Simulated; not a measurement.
C₈H₈O₂RuS⁻, that is Ru(C5H4Me)(CO)2(SH) with one electron more. Charge -1, multiplicity 2. Geometry PBE-D4/def2-SVP, that of the neutral singlet; atoms count from 1.

```xyz
20

Ru   -0.814    0.308   -0.424
C     1.153   -0.395    0.621
C     1.731   -1.774    0.575
C     1.437    0.676   -0.298
C     0.714    1.847    0.137
C    -0.033    1.496    1.309
C     0.238    0.107    1.605
H     1.075   -2.503    1.086
H     2.719   -1.783    1.081
H     1.878   -2.115   -0.468
H     2.109    0.612   -1.162
H     0.746    2.837   -0.334
H    -0.666    2.170    1.898
H    -0.172   -0.468    2.444
C    -1.272    1.006   -2.080
O    -1.529    1.466   -3.118
C    -2.599    0.195    0.077
O    -3.707    0.132    0.429
S    -0.923   -1.932   -1.335
H    -2.087   -1.881   -2.043
```

In the def2 sets Ru takes a core potential; there is no spin–orbit coupling. Single mean-field runs in def2-TZVP are fitted with def2-universal-jkfit. The highest occupied level of the charge -1 doublet lies above zero (up to 1.33 eV). Energy differences put its binding near zero (0.04 eV; vertical, against the charge 0 singlet, at PBE0-D4/def2-TZVP), which leaves it undecided.

(1) Estimate the Mulliken populations from the PBE0/def2-TZVP orbitals of the program.

(2) Where does the spin sit?

(3) And the Mayer bond orders between heavy atoms (over 0.3)?

Results:

(1) 
```csv
atom,charge (e),spin (α − β),d electrons
Ru1,0.48,0.62,6.59
C2,0.18,0.20,–
C3,-0.46,-0.02,–
C4,-0.25,-0.05,–
C5,-0.20,0.03,–
C6,-0.20,0.03,–
C7,-0.26,-0.05,–
H8,0.13,0.00,–
H9,0.10,0.01,–
H10,0.15,0.00,–
H11,0.11,0.00,–
H12,0.10,0.00,–
H13,0.10,0.00,–
H14,0.11,0.00,–
C15,-0.05,0.00,–
O16,-0.22,-0.01,–
C17,-0.05,-0.01,–
O18,-0.22,-0.01,–
S19,-0.62,0.26,–
H20,0.09,-0.01,–
```
Mulliken values depend strongly on the basis.

(2) Summed by element: Ru 0.62, C 0.14, H 0.01, O -0.03, S 0.26, of 1 unpaired in all. Largest on single atoms: Ru1 0.62, S19 0.26, C2 0.20.

(3) Ru1–C4 0.37 (2.29 Å); Ru1–C7 0.36 (2.29 Å); Ru1–C15 1.24 (1.85 Å); Ru1–C17 1.23 (1.86 Å); Ru1–S19 0.75 (2.42 Å); C2–C3 0.91 (1.50 Å); C2–C4 1.26 (1.44 Å); C2–C7 1.27 (1.43 Å); C4–C5 1.21 (1.44 Å); C5–C6 1.38 (1.43 Å); C6–C7 1.21 (1.45 Å); C15–O16 2.11 (1.16 Å); C17–O18 2.11 (1.16 Å).
